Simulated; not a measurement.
Isolated molecules relaxed with PBE0-D4/def2-TZVP; ΔE leaves out vibrations. CBS: MP2 limit from def2 TZ/QZ plus the TZ coupled-cluster correction, frozen cores. DFT in def2-TZVPP. Each species was taken in one conformer, which may not be the lowest.

Reaction (formal exchange of groups at the Si–C bond): `NC(F)([SiH3])S` + `O=C[N]([AlH2])[SiH3]` → `[AlH2][N]([SiH3])[SiH3]` + `NC(F)(S)C=O`

`NC(F)([SiH3])S`:

Cartesian coordinates in Å:
```
N -0.332 -0.559 -1.329
C 0.478 -0.190 -0.251
F 1.711 0.375 -0.661
Si -0.361 1.070 0.913
S 1.015 -1.666 0.690
H -0.651 0.232 -1.873
H 0.098 -1.260 -1.921
H 0.641 1.561 1.885
H -1.484 0.392 1.605
H -0.889 2.199 0.098
H -0.226 -2.154 0.844
```

`O=C[N]([AlH2])[SiH3]`:

```xyz
11

O     0.545    2.067   -0.932
C    -0.149    1.085   -1.069
N    -0.132    0.026   -0.197
Al   -1.187   -1.429   -0.432
Si    1.023    0.296    1.122
H    -0.848    0.985   -1.919
H    -2.123   -1.399   -1.703
H    -1.094   -2.588    0.629
H     0.644    1.473    1.936
H     2.407    0.415    0.610
H     0.913   -0.931    1.955
```

`[AlH2][N]([SiH3])[SiH3]`:

```xyz
12

Al    1.288   -1.334   -0.621
N     0.105   -0.109   -0.051
Si    0.559    1.559    0.137
Si   -1.532   -0.552    0.332
H     0.794   -2.827   -0.769
H     2.757   -0.850   -0.943
H     0.377    2.002    1.546
H    -0.283    2.435   -0.723
H     1.985    1.722   -0.247
H    -1.707   -2.010    0.113
H    -2.495    0.192   -0.526
H    -1.848   -0.228    1.751
```

`NC(F)(S)C=O`:

Cartesian coordinates in Å:
```
N 0.322 -0.409 -1.329
C -0.253 -0.060 -0.097
F -1.504 0.503 -0.197
S -0.338 -1.580 0.905
C 0.659 0.885 0.680
O 0.271 1.843 1.278
H 0.471 0.397 -1.922
H -0.219 -1.110 -1.817
H -1.130 -1.035 1.842
H 1.720 0.567 0.656
```

| species | PBE0-D4 energy (Eh) |
| --- | --- |
| `NC(F)([SiH3])S` | -883.62688 |
| `O=C[N]([AlH2])[SiH3]` | -703.31705 |
| `[AlH2][N]([SiH3])[SiH3]` | -880.65673 |
| `NC(F)(S)C=O` | -706.29624 |

(1) Work out ΔE.

Largest T1 diagnostic among the species: 0.015.

## Answers

(1) ΔE = (-880.65673) + (-706.29624) − (-883.62688) − (-703.31705) = -0.00904 Eh = -5.7 kcal/mol. CCSD(T)/CBS gives -7.7 kcal/mol.

In def2-TZVPP, CCSD(T) changes the Hartree–Fock value by +1.7 kcal/mol (the triples alone add +0.7 kcal/mol) and MP2 changes it by +1.6 kcal/mol. From PBE to PBE0 (25 % exact exchange), in def2-TZVPP and without D4, ΔE moves by −2.0 kcal/mol.

Wall times of runs on species here (10 to 12 atoms): PBE0-D4/def2-TZVPP single point (4 runs), 1.9 to 3.6 s each; PBE0-D4/def2-TZVP relaxation (4 runs), 16 to 80 s each; PBE0-D4/def2-TZVP vibrational analysis (2 runs), 86 s to 2 min each; CCSD(T)/def2-TZVPP single point (4 runs), 30 s to 3.5 min each. They ran on 4 threads of Arm Neoverse V1 or Intel Xeon 6975P-C (where recorded). Some hosts were shared, and the program was a development build.
